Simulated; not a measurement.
`CB[SiH](O)Cl` + `CCCF` → `CBCC` + `O[SiH](Cl)CF`  (formal exchange of groups at a B–Si bond)

Isolated molecules relaxed with PBE0-D4/def2-TZVP; ΔE leaves out vibrations. CCSD(T)/CBS adds triple-zeta CCSD(T) − MP2 to the extrapolated MP2 energy (def2 sets, frozen cores). Each species was taken in one conformer, which may not be the lowest.

`CB[SiH](O)Cl`:

Z-matrix (Å, degrees):
```
C
B 1 1.551
H 1 1.092 2 116.8
H 1 1.092 2 114.2 3 129.9
H 1 1.105 2 103.3 3 -116.3
Si 2 2.008 1 123.0 3 15.9
H 2 1.200 1 118.9 3 -163.2
Cl 6 2.083 2 99.3 1 -93.5
O 6 1.643 2 116.5 1 25.0
H 6 1.480 2 118.6 1 150.9
H 9 0.959 6 117.7 2 -48.5
```

`CCCF`:

Cartesian coordinates in Å:
```
C -0.765 0.662 0.797
C -0.100 -0.574 0.218
C 0.775 -0.274 -0.972
F 1.819 0.563 -0.606
H -0.019 1.391 1.115
H -1.381 0.410 1.663
H -1.410 1.145 0.057
H 0.507 -1.074 0.980
H -0.855 -1.300 -0.105
H 0.212 0.236 -1.762
H 1.217 -1.186 -1.385
```

`CBCC`:

Z-matrix (Å, degrees):
```
C
B 1 1.558
H 1 1.102 2 106.0
H 1 1.094 2 112.7 3 -114.0
H 1 1.092 2 115.8 3 118.6
C 2 1.561 1 125.2 3 -104.1
H 2 1.205 1 117.9 3 73.8
C 6 1.522 2 118.8 1 -1.0
H 6 1.101 2 106.8 1 125.1
H 6 1.102 2 106.1 1 -126.3
H 8 1.093 6 112.0 2 179.8
H 8 1.093 6 111.4 2 59.5
H 8 1.093 6 111.4 2 -59.9
```

`O[SiH](Cl)CF`:

Z-matrix (Å, degrees):
```
Si
Cl 1 2.053
C 1 1.886 2 107.6
O 1 1.630 2 111.3 3 -120.8
H 1 1.476 2 108.5 3 121.3
F 3 1.394 1 108.6 2 -72.4
H 3 1.094 1 112.6 2 47.7
H 3 1.096 1 110.7 2 169.1
H 4 0.960 1 117.4 2 68.1
```

| species | CCSD(T)/CBS(def2) energy (Eh) |
| --- | --- |
| `CB[SiH](O)Cl` | -890.57414 |
| `CCCF` | -218.16231 |
| `CBCC` | -144.37049 |
| `O[SiH](Cl)CF` | -964.37760 |

(1) Work out ΔE.

Largest T1 diagnostic among the species: 0.011.

## Answers

(1) ΔE = (-144.37049) + (-964.37760) − (-890.57414) − (-218.16231) = -0.01164 Eh = -30.6 kJ/mol.

Wall times of runs on species here (9 to 13 atoms): PBE0-D4/def2-TZVP relaxation (4 runs), 10 to 90 s each; PBE0-D4/def2-TZVP vibrational analysis (2 runs), 71 s to 2.7 min each. They ran on 2 to 4 threads of Arm Neoverse V1 or Intel Xeon Platinum 8175M (where recorded). Some hosts were shared with other jobs. The program was a development build.
